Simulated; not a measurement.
Ideal-gas functions of CH₅B₂Cl (`BB(C)Cl`) at 500 K and 1 bar, from a frequency run at PBE0-D4/def2-TZVP.

Molar mass 74.13 g/mol, point group C1 (symmetry number 1), electronic degeneracy 1, moments of inertia 70.415, 105.777, 168.92 u Å². Harmonic wavenumbers (cm⁻¹, unscaled): 67, 126, 278, 289, 335, 577, 603, 791, 858, 908, 1026, 1117, 1207, 1319, 1432, 1456, 2576, 2646, 3027, 3101, 3140.

Use S(trans) = R[1.5 ln M + 2.5 ln T − 1.1517]; rotational temperatures θ = 24.2544 K / I; S(rot) = R[ln(√π/σ · √(T³/θAθBθC)) + 1.5]; for each mode x = 1.438777 ν̃/T, S = R[x/(eˣ − 1) − ln(1 − e⁻ˣ)] and H = RT x/(eˣ − 1); 1 cm⁻¹ = 0.0119627 kJ/mol; R = 8.31446 J/(mol·K).

By hand: the entropy, in J/(mol·K).

Translation 173.3. Rotation: θ = 0.3444, 0.2293, 0.1436 K, giving 113.4. Vibration, mode by mode: 22.01, 16.80, 10.39, 10.08, 8.93, 4.99, 4.70, 3.07, 2.63, 2.35, 1.80, 1.46, 1.19, 0.91, 0.70, 0.66, 0.04, 0.04, 0.01, 0.01, 0.01, in all 92.8. Electronic 0.0. Sum 379.5 J/(mol·K).

By hand: H − E and G − E in kJ/mol, counted from the electronic energy.

Zero-point energy ½ × 26879 × 0.0119627 = 160.8; thermal vibration 23.8; translation, rotation and pV give 4 RT = 16.6. H − E = 201.2 kJ/mol, and G − E = 201.2 − 500 × 379.5/1000 = 11.5 kJ/mol.

Vibration gives 24 % of the entropy, 38.8 J/(mol·K) of it from the modes under 150 cm⁻¹: soft modes count most, and the harmonic formula is weakest for them. The sum counts one conformer and one mirror image; others add a mixing term.

Wall times of runs on this molecule (9 atoms): PBE0-D4/def2-TZVP relaxation, 60 s; PBE0-D4/def2-TZVP vibrational analysis, 2.2 min. They ran on 2 threads of Arm Neoverse V1. The hosts were shared with other jobs. The program was a development build.
